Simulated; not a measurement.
Reactions of CH$_{6}$AlFSi, SMILES `[F][AlH][CH2][SiH3]`.

Gas-phase electronic energies from the program, PBE0-D4/def2-TZVP geometries. CCSD(T)/CBS adds triple-zeta CCSD(T) − MP2 to the extrapolated MP2 energy (def2 sets, frozen cores). This one scheme is used for every species. DFT in def2-TZVPP. B3LYP here is the variant with VWN-RPA as its local correlation; programs differ in this. Elements past krypton have def2 core potentials. For Br, Ge, I, Ta outer-core shells are correlated without core-valence functions, which leaves a few kJ/mol of doubt a bond. Scalar relativity is left out up to krypton. One conformer a species, not always the lowest.

```csv
reaction,CCSD(T)/CBS(def2) (kJ/mol)
`[F][AlH][CH2][SiH3]` → `[CH3][AlH][SiH2]F`,86
`[F][AlH][CH2][SiH3]` + `[OH][GeH]([SiH3])[SH]` → `[SiH3][CH2][AlH][SiH3]` + `[OH][GeH]([F])[SH]`,140
`[F][AlH][CH2][SiH3]` + HCl → `[SiH3][CH2][AlH][Cl]` + H–F,?
`[F][AlH][CH2][SiH3]` + `[O]=[Ta]([OH])([OH])[Cl]` → `[SiH3][CH2][AlH][Cl]` + `[O]=[Ta]([OH])([OH])[F]`,-12
`[F][AlH][CH2][SiH3]` + `C=C(N)I` → `[NH2][AlH][CH2][SiH3]` + `C=C(F)I`,134
`[F][AlH][CH2][SiH3]` + `[BH2][GeH2][O]C` → `[BH2][GeH2][SiH3]` + `CO[CH2][AlH][F]`,116
`[F][AlH][CH2][SiH3]` + `N[SiH2]N` → `N[SiH2][NH][AlH][F]` + `C[SiH3]`,?
`[F][AlH][CH2][SiH3]` + HBr → `[SiH3][CH2][AlH][Br]` + H–F,16
```

(1) Fill in the missing values. (Best estimate.)

Largest T1 diagnostic: 0.020, for `[O]=[Ta]([OH])([OH])[F]`.

Results:

(1) The program gave: `[F][AlH][CH2][SiH3]` + HCl → `[SiH3][CH2][AlH][Cl]` + H–F: +18.2 kJ/mol; `[F][AlH][CH2][SiH3]` + `N[SiH2]N` → `N[SiH2][NH][AlH][F]` + `C[SiH3]`: -91.5 kJ/mol.

Wall times of runs on species here (2 to 13 atoms): PBE0-D4/def2-TZVPP single point (21 runs), 0.15 to 11 s each on 2 to 4 threads; CCSD(T)/def2-TZVPP single point (21 runs), 0.25 s to 6.2 min each on 2 to 4 threads, plus one NVIDIA H100 GPU for one of the runs. They ran on various AMD EPYC, Arm Neoverse and Intel Xeon processors (where recorded). Some hosts and some GPUs were shared, and the program was a development build.
